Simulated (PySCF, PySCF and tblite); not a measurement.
One step of a conformer study of C5H7F3O2, numbered as in [F:1][C:2]([F:3])([F:4])[C@@H:5]1[CH2:6][CH2:7][O:8][CH2:9][O:10]1: B3LYP/6-31G* H:pcJ-1 F:pcJ-1 indirect spin-spin coupling, non-relativistic, gas phase (PySCF); conformer with 6-ring chair (C2 axial).

The 6-ring runs over atoms 5–6–7–8–9–10.

Input:

```
{"job": {"xc": "B3LYP", "basis": {"default": "6-31G*", "H": "pcJ-1", "F": "pcJ-1"}, "nuclei": ["H", "F", "P", "Si", "B"], "kind": "j"}, "charge": 0, "multiplicity": 1}
F     -1.188495    -0.786971    -1.493730
C     -1.728190    -0.432946    -0.317699
F     -2.667353     0.485314    -0.604844
F     -2.365873    -1.509565     0.147852
C     -0.731801     0.134894     0.713903
C      0.087283     1.296182     0.129064
C      1.287001     0.750630    -0.653111
O      1.987441    -0.199138     0.128758
C      1.165074    -1.262088     0.474128
O      0.071644    -0.872286     1.275180
H     -1.364332     0.487884     1.539164
H      0.457333     1.895531     0.961765
H     -0.541467     1.917779    -0.507500
H      1.999371     1.547403    -0.870363
H      0.963737     0.289579    -1.596632
H      1.751475    -1.941546     1.095408
H      0.810152    -1.788628    -0.431253
```

Launched as:

```sh
OMP_NUM_THREADS=1 python ens_run.py task.json out
```

Output (atoms count from 0 there):

```
coarse grid: 15200 points
cycle   1  E = -644.5091483497  dE =  1.683e+00  |g| = 1.183e+00  |ddm| = 3.689e+00
cycle   2  E = -644.1642061094  dE =  3.449e-01  |g| = 1.889e+00  |ddm| = 1.952e+00
cycle   3  E = -644.7451819576  dE = -5.810e-01  |g| = 9.315e-02  |ddm| = 1.289e+00
cycle   4  E = -644.7464841299  dE = -1.302e-03  |g| = 5.617e-02  |ddm| = 1.207e-01
cycle   5  E = -644.7471808704  dE = -6.967e-04  |g| = 1.270e-02  |ddm| = 5.301e-02
cycle   6  E = -644.7472068283  dE = -2.596e-05  |g| = 4.620e-03  |ddm| = 1.135e-02
cycle   7  E = -644.7472104955  dE = -3.667e-06  |g| = 6.892e-04  |ddm| = 3.660e-03
final grid: 150872 points
cycle   8  E = -644.7182317855  dE = -1.478e-04  |g| = 7.900e-03  |ddm| = 2.783e-02
cycle   9  E = -644.7182211519  dE =  1.063e-05  |g| = 1.110e-02  |ddm| = 1.281e-02
cycle  10  E = -644.7182438920  dE = -2.274e-05  |g| = 9.059e-04  |ddm| = 7.444e-03
cycle  11  E = -644.7182440253  dE = -1.333e-07  |g| = 3.936e-04  |ddm| = 1.143e-03
cycle  12  E = -644.7182440579  dE = -3.263e-08  |g| = 7.191e-05  |ddm| = 3.891e-04
cycle  13  E = -644.7182440587  dE = -8.220e-10  |g| = 2.418e-05  |ddm| = 6.021e-05
converged SCF energy = -644.7182440587

Indirect spin-spin couplings (Hz)
  i      j    bonds     total        FC       PSO       DSO        SD
  0 F    2 F    2     75.333    41.902   -20.107    -0.021    53.560
  0 F    3 F    2     54.356    39.528   -35.655    -0.033    50.515
  0 F   10 H    3     26.900    27.737     0.951    -1.838     0.051
  0 F   11 H    4     -0.658    -0.227     1.020    -1.302    -0.148
  0 F   12 H    4      0.685     0.228     0.002     0.670    -0.215
  0 F   13 H    5      2.521     2.729     0.351    -0.618     0.058
  0 F   14 H    5      9.184     9.608    -3.418     2.649     0.345
  0 F   15 H    5      2.761     2.914     0.636    -0.813     0.024
  0 F   16 H    5     10.895    11.120    -2.920     2.497     0.199
  2 F    3 F    2     79.731    37.972   -11.430    -0.185    53.374
  2 F   10 H    3      0.881     0.676     0.161     0.793    -0.750
  2 F   11 H    4     -0.655    -0.414     0.600    -0.687    -0.154
  2 F   12 H    4      2.903     2.915    -1.490     1.712    -0.233
  2 F   13 H    5     -0.271    -0.135     0.734    -0.825    -0.046
  2 F   15 H    5      1.407     1.779     1.013    -1.432     0.047
  2 F   16 H    5      0.607     1.002     0.582    -0.973    -0.005
  3 F   10 H    3      0.578    -0.369     0.928     0.380    -0.360
  3 F   11 H    4      4.979     5.067     1.113    -1.344     0.143
  3 F   12 H    4     -1.831    -0.899     0.386    -1.276    -0.041
  3 F   13 H    5      1.480     1.790     1.032    -1.344     0.002
  3 F   14 H    5      0.737     0.813     0.754    -0.776    -0.054
  3 F   15 H    5     -0.322    -0.133     0.458    -0.609    -0.038
  3 F   16 H    5      0.458    -0.017    -0.039     0.679    -0.164
 10 H   11 H    3      7.998     7.698    -0.590     0.890         -
 10 H   12 H    3      0.774     0.851     0.121    -0.199         -
 10 H   13 H    4      0.368     0.836     1.091    -1.559         -
 10 H   14 H    4     -1.161    -0.626     1.096    -1.631         -
 10 H   15 H    4     -0.832    -0.278     1.230    -1.784         -
 10 H   16 H    4     -1.232    -0.618     1.218    -1.832         -
 11 H   12 H    2    -14.249   -14.000     1.473    -1.722         -
 11 H   13 H    3      6.592     6.458    -0.151     0.285         -
 11 H   14 H    3     12.751    13.577     1.544    -2.370         -
 11 H   15 H    5     -0.310     0.125     0.796    -1.231         -
 11 H   16 H    5     -0.580    -0.022     1.097    -1.656         -
 12 H   13 H    3      1.158     1.254     0.232    -0.328         -
 12 H   14 H    3      3.201     3.018    -0.358     0.541         -
 12 H   15 H    5      0.457     1.100     1.294    -1.937         -
 12 H   16 H    5     -0.314     0.024     0.641    -0.979         -
 13 H   14 H    2    -12.136   -11.805     1.362    -1.694         -
 13 H   15 H    4     -0.195     0.438     1.406    -2.039         -
 13 H   16 H    4     -0.999    -0.434     1.065    -1.629         -
 14 H   15 H    4     -1.189    -0.594     1.092    -1.688         -
 14 H   16 H    4      0.735     0.064    -1.738     2.410         -
 15 H   16 H    2     -7.926    -7.644     1.256    -1.539         -
```

It took 67 s on 1 thread of Intel Xeon 6975P-C, shared host (rough), peak memory 1.2 GiB, launched as `OMP_NUM_THREADS=1 python ens_run.py task.json out`.
